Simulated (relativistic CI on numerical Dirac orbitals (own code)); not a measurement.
# What each ingredient does to the levels of Og XLII

Base calculation: Dirac-Coulomb-Breit CI, separate exchange-only KLI orbitals for each configuration, model QED, unscaled Slater integrals.

Configurations in the expansion (outside the closed core [Kr] 4d10): 4f14 5s2 5p6 5d9, 4f14 5s2 5p6 5d8 5f, 4f14 5s2 5p5 5d10, 4f14 5s2 5p6 5d8 6s, 4f14 5s2 5p6 5d8 5g, 4f14 5s2 5p5 5d9 5f, 4f14 5s 5p6 5d10, 4f14 5s2 5p6 5d7 5f 6s, 4f14 5s2 5p6 5d8 6p, 4f14 5s2 5p5 5d9 5g, 4f14 5s 5p6 5d9 5f, 4f14 5s2 5p6 5d7 6s 6p, 4f14 5s2 5p6 5d7 5f 5g, 4f14 5s2 5p5 5d9 6s, 4f14 5s2 5p6 5d8 6f, 4f14 5s2 5p6 5d8 7p, 4f13 5s2 5p6 5d10, 4f14 5p6 5d10 5f, 4f14 5p6 5d10 6p, 4f14 5s2 5p6 5d7 6s2, 4f14 5s2 5p6 5d6 5f 6s2, 4f14 5s2 5p6 5d6 5g 6s2, 4f14 5s2 5p5 5d7 5f 6s2, 4f14 5p6 5d10 6s, 4f14 5p5 5d10 5f 6s, 4f14 5p6 5d10 5g, 4f14 5p5 5d10 5f 5g, 4f14 5p6 5d9 6s2, 4f14 5p6 5d8 5f 6s2, 4f14 5p5 5d10 6s2, 4f14 5p6 5d8 5g 6s2, 4f14 5p5 5d9 5f 6s2. Double excitations out of closed p, d and f shells are left out; levels of such configurations are missing from the list, as are those of other unlisted configurations, and high levels can miss mixing partners.

Variants: (1) P86 correlation estimate; (2) only the first 3 configurations; (3) one mean potential for all configurations. Shifts of the energy above 4f14 5s2 5p6 5d9 2D_5/2, in cm⁻¹, for the lowest level and the first level of each name with at least 55 % of one term (blank where a level changes its place among those of its configuration and J or its character, or is not in the variant):

```
                       Level     Base   Δ(1)   Δ(2)   Δ(3)
     4f14 5s2 5p6 5d9 2D_5/2        0      0      0      0
     4f14 5s2 5p6 5d9 2D_3/2   420758     -2  -2816    -67
4f14 5s2 5p6 5d8 5f 4I°_15/2  1937306  +1411   +340  -1948
4f14 5s2 5p6 5d8 5f 4H°_13/2  1952136  +1411  +1251  -1947
 4f14 5s2 5p6 5d8 5f 4F°_3/2  2214737  +1410   -383  -1959
4f14 5s2 5p6 5d8 5f 4I°_11/2  2251828  +1411   +386  -1959
4f14 5s2 5p6 5d8 5f 2K°_13/2  2271127  +1411   +664  -1958
  4f14 5s2 5p6 5d8 6s 4F_9/2  2315118  +9505         -4181
4f14 5s2 5p6 5d8 5f 2I°_11/2  2328241  +1414  +3719  -1959
  4f14 5s2 5p6 5d8 6s 2F_7/2  2338275  +9501         -4121
4f14 5s2 5p6 5d8 5f 4I°_13/2  2357655  +1411   +317  -1968
4f14 5s2 5p6 5d8 5f 2K°_15/2  2379531  +1411   +606  -1967
```

At this charge energies of transitions that change n are usually good to better than 1 %, and those within a shell (Δn = 0) to a few per cent.

Ionisation energy from the two ground configurations alone: base 1588.25 eV; P86 correlation estimate 1590.48 eV.

LS names give the leading component of a level, which can be under half, so a name can repeat, a term be missing and a line seem to break the LS rules.

Run times: 4 timed runs behind this took 0.34 to 8.7 s of wall time each, on one thread of Intel Xeon 6975P-C (Granite Rapids) or Intel Xeon Platinum 8375C (Ice Lake). The hosts were shared, so the times are rough.
